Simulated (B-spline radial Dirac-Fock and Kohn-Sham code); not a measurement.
Binding energies of Lr³⁶⁺ at several levels of theory

System: the Lr³⁶⁺ ion, 1s2 2s2 2p6 3s2 3p6 3d10 4s2 4p6 4d10 4f14 5s2 5p5.

The density-functional columns are spherical, spin-unpolarised Dirac-Kohn-Sham results without Breit or QED terms: −ε is minus the orbital energy of the initial state and ΔSCF the difference of two total energies. The reference in the last column comes from Dirac-Fock energy differences between relaxed states, corrected for Breit and QED terms. All numbers are from an atomic code on a B-spline grid, in eV; a selection of levels is shown. For the 1s level of heavy atoms much of the gap between ΔSCF and the reference is the Breit and QED part, -1105.3 eV here; for other levels the error of the functional can be larger.

| level | LDA −ε | LDA ΔSCF | Dirac-Fock |
| --- | --- | --- | --- |
| 1s | 154336.8 | 155296.5 | 154177.8 |
| 2s | 31109.7 | 31313.2 | 31308.8 |
| 2p1/2 | 30222.7 | 30489.2 | 30320.9 |
| 2p3/2 | 23397.8 | 23591.7 | 23573.9 |
| 3s | 8981.7 | 9055.0 | 9129.0 |
| 3p1/2 | 8562.4 | 8641.4 | 8677.9 |
| 3p3/2 | 6938.8 | 7005.7 | 7060.3 |
| 3d3/2 | 6279.3 | 6357.6 | 6373.6 |
| 3d5/2 | 5974.1 | 6048.7 | 6073.1 |
| 4s | 3242.5 | 3281.5 | 3334.2 |
| 4p1/2 | 3044.1 | 3083.6 | 3121.9 |
| 4d3/2 | 2275.2 | 2311.5 | 2334.1 |
| 4d5/2 | 2194.4 | 2229.7 | 2253.3 |
| 4f5/2 | 1784.8 | 1822.4 | 1823.0 |
| 4f7/2 | 1761.4 | 1798.5 | 1800.4 |
| 5s | 1537.8 | 1560.5 | 1562.2 |
| 5p | 1349.0 | 1370.0 | 1364.8 |

Values without a named source are computed, but for edge energies of neutral atoms, which are taken from tables.
